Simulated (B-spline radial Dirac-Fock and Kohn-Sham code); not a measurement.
Scattering functions of Np¹⁶⁺

System: neptunium as Np¹⁶⁺, [Xe] 4f14 5d9.

The run's input, task.json:

```json
{"items": [{
  "Z": 93,
  "q": 16,
  "cfg": [[1, 0, 2], [2, 0, 2], [2, 1, 6], [3, 0, 2], [3, 1, 6], [3, 2, 10], [4, 0, 2], [4, 1, 6], [4, 2, 10], [4, 3, 14], [5, 0, 2], [5, 1, 6], [5, 2, 9]],
  "A": 237,
  "rrms": 5.7436,
  "do": ["scatter"],
  "s": [0.0, 0.04, 0.06, 0.07, 0.09, 0.12, 0.15, 0.19, 0.23, 0.3, 0.38, 0.48, 0.61, 0.77, 0.97, 1.23, 1.57, 1.98, 2.52, 3.19, 4.04, 5.12],
  "pz": [0, 0.1, 0.14, 0.2, 0.28, 0.4, 0.57, 0.8, 1.1, 1.6, 2.3, 3.2, 4.6, 6.5, 9.2, 13.0, 18.0, 26.0, 37.0, 52.0, 74.0],
  "hv_scatter": [1000, 5000, 8047.8, 10000, 17479.3, 50000, 200000, 500000]
}]}
```

Command: `python xray_run.py task.json out`

Method: configuration-average Dirac-Fock orbitals. Computed with a B-spline atomic structure program. f₀ is the Fourier transform of the spherical electron density, S the Waller-Hartree incoherent function, and s = sin θ/λ. The electron scattering factor follows from the Mott-Bethe formula f_e = 0.023934 Å⁻¹·(Z − f₀)/s².

```
s (Å⁻¹)      f₀       S  f_e (Å)
      0  77.000   0.000        –
   0.04  76.814   0.156  242.119
   0.06  76.583   0.349  109.144
   0.07  76.434   0.473   80.917
   0.09  76.069   0.773   50.028
   0.12  75.361   1.347   29.317
   0.15  74.471   2.052   19.710
   0.19  73.027   3.159   13.242
   0.23  71.324   4.410    9.807
    0.3  67.860   6.798    6.686
   0.38  63.425   9.623    4.902
   0.48  57.682  13.078    3.669
   0.61  50.675  17.368    2.722
   0.77  43.496  22.371    1.998
   0.97  36.721  27.969    1.432
   1.23  30.170  33.793    0.994
   1.57  23.600  39.606    0.674
   1.98  18.182  45.359    0.457
   2.52  14.410  51.671    0.296
   3.19  11.769  57.531    0.191
   4.04   8.882  62.308    0.123
   5.12   6.300  66.148    0.079
```

f₀ starts at the number of electrons, 77, and has fallen to half at s ≈ 0.92 Å⁻¹. The sum of ⟨r²⟩ over the electrons is 15.80 bohr². For an ion f_e diverges as s goes to zero, because of the net charge.
